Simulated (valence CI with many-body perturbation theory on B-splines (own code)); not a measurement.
# Which ion has this spectrum?

A relativistic CI+MBPT calculation for an atom or ion with 50 electrons gives these levels (cm⁻¹):

```csv
J,Parity,E,g
4,even,0.0,0.75
2,even,47310,0.86
5,even,108678,0.94
4,even,137947,0.96
0,even,143657,
1,even,147065,0.24
6,even,147776,0.97
7,even,157580,0.99
3,even,160110,0.97
2,even,163226,0.76
8,even,163847,1.00
3,even,168877,1.05
2,even,177950,1.34
5,even,196061,1.06
```

The energies are calculated, and their last digits are not significant.

Which is it?
A. Am45+
B. Cm46+
C. Pu44+
D. U42+

A. Am45+, ground level (4f5/2^4) J=4.

Run time: the run behind this took 3.6 min (wall time) on one thread of Intel Xeon at 2.3 GHz. The host was shared with other jobs, which can slow a run.
